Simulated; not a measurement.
The phosphorus ion P+, 14 electrons, occupied as [Ne] 3s2 3p2. All-electron calculation, scalar-relativistic Kohn-Sham, PBE, spin-unpolarised, spherical densities, finite nucleus; Fermi nuclear charge, rms radius 3.1889 fm. Program: a radial shooting solver on a logarithmic mesh with Libxc functionals.

Unscreened Slater integrals over Kohn-Sham orbitals (cm^-1). Empty in this configuration: 3d.

F0(3p,3p): 92916
F2(3p,3p): 46966
F0(3p,3s): 99905
G1(3p,3s): 65696
F0(3p,2p): 126860
F2(3p,2p): 19859
G0(3p,2p): 7962.8
G2(3p,2p): 7800.0
F0(3p,2s): 125710
G1(3p,2s): 6156.5
F0(3p,3d): 65523
F2(3p,3d): 27646
G1(3p,3d): 33022
G3(3p,3d): 19271
F0(3s,3s): 108750
F0(3s,2p): 144680
G1(3s,2p): 10254
F0(3s,2s): 143650
G0(3s,2s): 8177.9
F0(3s,3d): 68038
G2(3s,3d): 21532
F0(2p,2p): 416010
F2(2p,2p): 191630
F0(2p,2s): 396160
G1(2p,2s): 235660
F0(2p,3d): 74200
F2(2p,3d): 5671.8
G1(2p,3d): 2406.5
G3(2p,3d): 1338.8
F0(2s,2s): 383170
F0(2s,3d): 74191
G2(2s,3d): 1839.5
F0(3d,3d): 52798
F2(3d,3d): 24728
F4(3d,3d): 15460

Derived for the open shells (J is the average intra-shell exchange parameter used in DFT+U). 3p: J = F2/5 = 9393 cm^-1; in LS coupling 1D lies 6 F2/25 = 11270 cm^-1 above 3P.

The run behind this took 0.07 s of wall time on one thread of Arm Neoverse V2. The host was shared, so the time is rough.
